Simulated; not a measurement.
Reactions of `[CH3][Al]([Cl])[SiH](O)F`.

Computed with an electronic-structure code on PBE0-D4/def2-TZVP structures; ΔE is electronic, products minus reactants. CCSD(T)/CBS is the MP2 limit (def2-TZVPP, def2-QZVPP) plus CCSD(T) − MP2 in def2-TZVPP, frozen cores. This one scheme is used for every species. Functionals use def2-TZVPP. def2 core potentials past Kr. For Te outer-core shells are correlated without core-valence functions, which leaves a few kJ/mol of doubt a bond. Each species was taken in one conformer, which may not be the lowest.

| reaction | CCSD(T)/CBS(def2) (kcal/mol) |
| --- | --- |
| `[CH3][Al]([Cl])[SiH](O)F` + `CO[SiH2]O[SiH3]` → `CO[SiH2]O[SiH](O)F` + `[CH3][Al]([SiH3])[Cl]` | ? |
| `[CH3][Al]([Cl])[SiH](O)F` + ethanol → `[CH3][Al]([CH3])[Cl]` + `OC[SiH](O)F` | -10.6 |
| `[CH3][Al]([Cl])[SiH](O)F` + `BO` → `OB[SiH](O)F` + `[CH3][AlH][Cl]` | 3.6 |
| `[CH3][Al]([Cl])[SiH](O)F` + H₂Te → `O[SiH](F)[TeH]` + `[CH3][AlH][Cl]` | -18.0 |
| `[CH3][Al]([Cl])[SiH](O)F` + HCl → `[CH3][Al]([Cl])[Cl]` + `O[SiH2]F` | -44.0 |
| `[CH3][Al]([Cl])[SiH](O)F` + `BS` → `[CH3][Al]([Cl])[BH]S` + `O[SiH2]F` | ? |
| `[CH3][Al]([Cl])[SiH](O)F` + `BO[SiH2]C` → `BO[SiH](O)F` + `C[SiH2][Al]([CH3])[Cl]` | ? |
| `[CH3][Al]([Cl])[SiH](O)F` + `N[SiH3]` → `N[SiH2][SiH](O)F` + `[CH3][AlH][Cl]` | 0.2 |
| `[CH3][Al]([Cl])[SiH](O)F` + `NBS` → `O[SiH](F)NBS` + `[CH3][AlH][Cl]` | -20.7 |
| `[CH3][Al]([Cl])[SiH](O)F` + `S[SiH](Cl)Cl` → `[CH3][Al]([SH])[Cl]` + `O[SiH](F)[SiH](Cl)Cl` | -15.2 |

Q: Fill in the missing values. (Best estimate.)

A: the program gave: `[CH3][Al]([Cl])[SiH](O)F` + `CO[SiH2]O[SiH3]` → `CO[SiH2]O[SiH](O)F` + `[CH3][Al]([SiH3])[Cl]`: -15.5 kcal/mol; `[CH3][Al]([Cl])[SiH](O)F` + `BS` → `[CH3][Al]([Cl])[BH]S` + `O[SiH2]F`: +0.1 kcal/mol; `[CH3][Al]([Cl])[SiH](O)F` + `BO[SiH2]C` → `BO[SiH](O)F` + `C[SiH2][Al]([CH3])[Cl]`: -9.1 kcal/mol.

Largest T1 diagnostic: 0.015, for `BS`.

Wall-clock times of runs on species here (2 to 14 atoms): PBE0-D4/def2-TZVPP single point (27 runs), 0.2 to 6.5 s each on 2 to 4 threads, plus one NVIDIA H100 GPU for one of the runs; PBE0-D4/def2-TZVP vibrational analysis (22 runs), 1.5 s to 4.2 min each on 2 to 4 threads. They ran on various AMD EPYC, Arm Neoverse and Intel Xeon processors (where recorded). Some hosts and some GPUs were shared, and the program was a development build.
